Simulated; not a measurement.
The numbers below are computed, except where a source is named.
Species: the platinum ion Pt+. Configuration: [Kr] 4d10 4f14 5s1 5p6 5d9 6s1 (not the ground configuration).

Level of theory: Dirac Kohn-Sham, LDA (Slater exchange, Perdew-Wang correlation), spin-unpolarised, spherical densities, point nucleus; open shells are shared between the two j in proportion to 2j + 1 (a radial shooting solver on a logarithmic mesh with Libxc functionals).

Energy parts (eV):
part                       energy
total                  -501572.12
kinetic                 573889.80
electron-nucleus      -1260474.97
Hartree                 194432.83
exchange-correlation     -9419.78

Orbitals (lengths in bohr, moments of r in powers of bohr):
orbital  occ.  eigenvalue (eV)    <1/r>  small-component weight
1s1/2       2        -78268.01    93.96                8.75e-02
2s1/2       2        -13753.26    23.04                2.00e-02
2p1/2       2        -13185.03    22.99                2.01e-02
2p3/2       4        -11457.59    18.86                1.79e-02
3s1/2       2        -3241.815    8.454                6.65e-03
3p1/2       2        -2986.472    8.369                6.60e-03
3p3/2       4        -2606.824    7.291                5.97e-03
3d3/2       4        -2180.654    7.191                5.86e-03
3d5/2       6        -2098.771    6.944                5.69e-03
4s1/2       2        -708.2038    3.575                2.25e-03
4p1/2       2        -599.9426    3.466                2.15e-03
4p3/2       4        -509.2648    3.089                1.91e-03
4d3/2       4        -331.7093    2.886                1.71e-03
4d5/2       6        -314.8400    2.798                1.65e-03
4f5/2       6         -87.6512    2.413                1.27e-03
4f7/2       8         -84.1792    2.379                1.25e-03
5s1/2       1        -115.9307    1.449                5.65e-04
5p1/2       2         -80.9168    1.323                4.83e-04
5p3/2       4         -65.3695    1.186                4.10e-04
5d3/2     3.6         -18.7924   0.8663                2.27e-04
5d5/2     5.4         -17.2277   0.8315                2.10e-04
5f5/2       0          -0.8970  0.07285                1.16e-06
5f7/2       0          -0.8970  0.07284                1.16e-06
6s1/2       1         -14.5083   0.4914                7.62e-05
6p1/2       0          -8.4300   0.3895                4.69e-05
6p3/2       0          -7.2642   0.3504                3.85e-05
6d3/2       0          -2.2104   0.1822                1.11e-05
6d5/2       0          -2.1544   0.1777                1.08e-05
7s1/2       0          -3.3712   0.1889                1.38e-05

The highest occupied level is 6s1/2 at -14.508 eV. Summed over all electrons, <r^2> = 51.96 bohr^2, which gives a Langevin (diamagnetic) susceptibility term of -41.2 x 10^-6 cm^3/mol. The density falls to 0.001 e/bohr^3 at r = 3.98 bohr.

Run time: the run behind this needed 0.28 s of wall time on one thread (processor not recorded).
